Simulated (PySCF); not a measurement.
C₆H₄Cl, charge +1, singlet, at a GFN2-xTB geometry (a state made from the parent by changing its charge), with bond 8-3 at 2.0 times its length; B3LYP/STO-3G run with PySCF.

Here is a job for PySCF.
```python
from pyscf import gto, scf, dft

mol = gto.Mole()
mol.atom = '''
    Cl    1.93825069    1.04882747    0.02645322
    C     0.45458217    0.24089651    0.00614659
    C     0.46445102   -1.19249117   -0.00999275
    C    -0.76461497   -1.66688391   -0.02461017
    C    -2.01873151   -1.25018804   -0.02933668
    C    -1.96135740    0.16892572   -0.01285265
    C    -0.78457867    0.88006295    0.00404910
    H     2.31476880   -2.29437961   -0.00852903
    H    -2.94210276   -1.79994508   -0.04250556
    H    -2.92020087    0.67064053   -0.01439491
    H    -0.81607190    1.96074060    0.01603603
'''
mol.basis = 'sto-3g'
mol.charge = 1
mol.verbose = 4
mol.build()

mf = dft.RKS(mol)
mf.xc = 'b3lyp'
mf.diis_space = 2
mf.kernel()
mf.analyze()
```

The log (banner, timings and long lists left out):

```
PySCF version 2.14.0

[INPUT] verbose = 4
[INPUT] num. atoms = 11
[INPUT] num. electrons = 56
[INPUT] charge = 1
[INPUT] spin (= nelec alpha-beta = 2S) = 0
[INPUT] symmetry False subgroup None
[INPUT] Mole.unit = angstrom
[INPUT] Symbol           X                Y                Z      unit          X                Y                Z       unit  Magmom
[...]
nuclear repulsion = 304.940961508724
number of shells = 27
number of NR pGTOs = 129
number of NR cGTOs = 43
basis = sto-3g
ecp = {}

******** <class 'pyscf.dft.rks.RKS'> ********
method = RKS
initial guess = minao
damping factor = 0
level_shift factor = 0
DIIS = <class 'pyscf.scf.diis.CDIIS'>
diis_start_cycle = 1
diis_space = 2
diis_damp = 0
SCF conv_tol = 1e-09
SCF conv_tol_grad = None
SCF max_cycles = 50
direct_scf = True
direct_scf_tol = 1e-13
XC library pyscf.dft.libxc version 7.1.2
    S. Lehtola, C. Steigemann, M. J. T. Oliveira, and M. A. L. Marques,  SoftwareX 7, 1–5 (2018)
XC functionals = b3lyp
    P. J. Stephens, F. J. Devlin, C. F. Chabalowski, and M. J. Frisch,  J. Phys. Chem. 98, 11623 (1994)
radial grids:
    Treutler-Ahlrichs [JCP 102, 346 (1995); DOI:10.1063/1.469408] (M4) radial grids

becke partition: Becke, JCP 88, 2547 (1988); DOI:10.1063/1.454033
pruning grids: <function nwchem_prune>
grids dens level: 3
symmetrized grids: False
atomic radii adjust function: <function treutler_atomic_radii_adjust>
small_rho_cutoff = 0
Set gradient conv threshold to 3.16228e-05
Initial guess from minao.
tot grids = 142824
init E= -684.221131339071
[...]
cycle= 1 E= -682.754726453382  delta_E= 1.47  |g|= 0.367  |ddm|= 4.98
[...]
cycle= 2 E= -681.736675433589  delta_E= 1.02  |g|= 1.16  |ddm|= 3.45
[...]
cycle= 3 E= -682.780201974764  delta_E= -1.04  |g|= 0.301  |ddm|= 3.31
[...]
cycle= 4 E= -682.771824269197  delta_E= 0.00838  |g|= 0.392  |ddm|= 0.908
[...]
cycle= 5 E= -682.798306827024  delta_E= -0.0265  |g|= 0.201  |ddm|= 0.852
[...]
cycle= 6 E= -682.774763653409  delta_E= 0.0235  |g|= 0.338  |ddm|= 1.01
[...]
cycle= 7 E= -682.814350903497  delta_E= -0.0396  |g|= 0.144  |ddm|= 0.559
[...]
cycle= 8 E= -682.803264220395  delta_E= 0.0111  |g|= 0.194  |ddm|= 0.596
[...]
cycle= 9 E= -682.810071514707  delta_E= -0.00681  |g|= 0.182  |ddm|= 0.571
[...]
cycle= 10 E= -682.809082280286  delta_E= 0.000989  |g|= 0.195  |ddm|= 0.437
[...]
cycle= 11 E= -682.806452849623  delta_E= 0.00263  |g|= 0.178  |ddm|= 0.49
[...]
cycle= 12 E= -682.782095339037  delta_E= 0.0244  |g|= 0.307  |ddm|= 0.739
[...]
cycle= 13 E= -682.809828733969  delta_E= -0.0277  |g|= 0.173  |ddm|= 0.526
[...]
cycle= 14 E= -682.754366167015  delta_E= 0.0555  |g|= 0.357  |ddm|= 0.859
[...]
cycle= 15 E= -682.79034147925  delta_E= -0.036  |g|= 0.292  |ddm|= 0.893
[...]
cycle= 16 E= -682.768237621584  delta_E= 0.0221  |g|= 0.359  |ddm|= 0.768
[...]
cycle= 17 E= -682.692567814012  delta_E= 0.0757  |g|= 0.497  |ddm|= 1.25
[...]
cycle= 18 E= -682.679933208843  delta_E= 0.0126  |g|= 0.617  |ddm|= 1.46
[...]
cycle= 19 E= -682.642926658178  delta_E= 0.037  |g|= 0.622  |ddm|=  1.4
[...]
cycle= 20 E= -682.337352109224  delta_E= 0.306  |g|= 0.887  |ddm|= 2.33
[...]
cycle= 21 E= -682.462696267379  delta_E= -0.125  |g|= 0.977  |ddm|= 2.44
[...]
cycle= 22 E= -682.041380974627  delta_E= 0.421  |g|= 1.34  |ddm|= 2.72
[...]
cycle= 23 E= -681.861484653049  delta_E= 0.18  |g|= 1.24  |ddm|= 3.53
[...]
cycle= 24 E= -681.59520714931  delta_E= 0.266  |g|= 1.75  |ddm|=  3.8
[...]
cycle= 25 E= -680.182377371618  delta_E= 1.41  |g|= 2.08  |ddm|= 4.44
[...]
cycle= 26 E= -679.85413980932  delta_E= 0.328  |g|= 2.27  |ddm|= 5.89
[...]
cycle= 27 E= -678.446285144788  delta_E= 1.41  |g|= 3.15  |ddm|= 5.38
[...]
cycle= 28 E= -668.231997903028  delta_E= 10.2  |g|=  5.4  |ddm|= 10.3
[...]
cycle= 29 E= -667.457578713348  delta_E= 0.774  |g|= 4.73  |ddm|= 14.1
[...]
cycle= 30 E= -652.583362171167  delta_E= 14.9  |g|= 5.17  |ddm|=   16
[...]
cycle= 31 E= -665.462603649428  delta_E= -12.9  |g|= 4.62  |ddm|= 14.7
[...]
cycle= 32 E= -661.345111803435  delta_E= 4.12  |g|= 5.41  |ddm|= 15.7
[...]
cycle= 33 E= -649.673460464178  delta_E= 11.7  |g|= 5.33  |ddm|= 16.9
[...]
cycle= 34 E= -648.242428494167  delta_E= 1.43  |g|=  5.9  |ddm|= 19.3
[...]
cycle= 35 E= -651.288315785502  delta_E= -3.05  |g|= 4.97  |ddm|= 20.2
[...]
cycle= 36 E= -643.237223859806  delta_E= 8.05  |g|= 4.63  |ddm|=   20
[...]
cycle= 37 E= -640.24355614916  delta_E= 2.99  |g|= 5.74  |ddm|= 22.1
[...]
cycle= 38 E= -649.95009955238  delta_E= -9.71  |g|=  4.5  |ddm|= 19.5
[...]
cycle= 39 E= -642.663197026247  delta_E= 7.29  |g|= 4.42  |ddm|= 20.3
[...]
cycle= 40 E= -642.684749674451  delta_E= -0.0216  |g|= 6.34  |ddm|= 21.2
[...]
cycle= 41 E= -647.719167065689  delta_E= -5.03  |g|= 3.88  |ddm|= 16.8
[...]
cycle= 42 E= -641.462991661642  delta_E= 6.26  |g|=    4  |ddm|= 22.3
[...]
cycle= 43 E= -665.25749087705  delta_E= -23.8  |g|= 5.05  |ddm|= 17.5
[...]
cycle= 44 E= -647.374754066352  delta_E= 17.9  |g|= 3.83  |ddm|= 17.5
[...]
cycle= 45 E= -642.080479954884  delta_E= 5.29  |g|= 4.25  |ddm|= 22.2
[...]
cycle= 46 E= -666.316941716145  delta_E= -24.2  |g|= 4.45  |ddm|=   17
[...]
cycle= 47 E= -647.774458439657  delta_E= 18.5  |g|= 4.01  |ddm|= 17.6
[...]
cycle= 48 E= -642.884592843995  delta_E= 4.89  |g|= 4.57  |ddm|=   22
[...]
cycle= 49 E= -666.742762393616  delta_E= -23.9  |g|= 4.34  |ddm|= 16.7
[...]
cycle= 50 E= -648.399136099189  delta_E= 18.3  |g|= 4.14  |ddm|= 17.8
SCF not converged.
SCF energy = -648.399136099189
**** SCF Summaries ****
Total Energy =                        -648.399136099189491
Nuclear Repulsion Energy =             304.940961508724342
One-electron Energy =                -1513.498567052312865
Two-electron Energy =                  560.158469444398975
Two-electron Coulomb Energy =          624.467191745062792
DFT Exchange-Correlation Energy =      -64.308722300663845
HOMO-LUMO gap [eV] =                     0.903528540901115
**** MO energy ****
[...]
 ** Mulliken pop on meta-lowdin orthogonal AOs  **
 ** Mulliken pop  **
 ** Mulliken atomic charges  **
charge of    0Cl =     -0.76250
charge of    1C =      3.16460
charge of    2C =      3.98885
charge of    3C =      3.89479
charge of    4C =     -0.68547
charge of    5C =     -3.89432
charge of    6C =     -3.68092
charge of    7H =      0.99994
charge of    8H =     -0.03116
charge of    9H =     -0.99610
charge of   10H =     -0.99771

WARN: System has nonzero charge 1; the dipole moment is origin-dependent.
Location of origin: [0. 0. 0.]

Dipole moment(X, Y, Z, Debye): 84.85778, -98.99804, -0.48108
```

The run did not converge; its last values are not results.
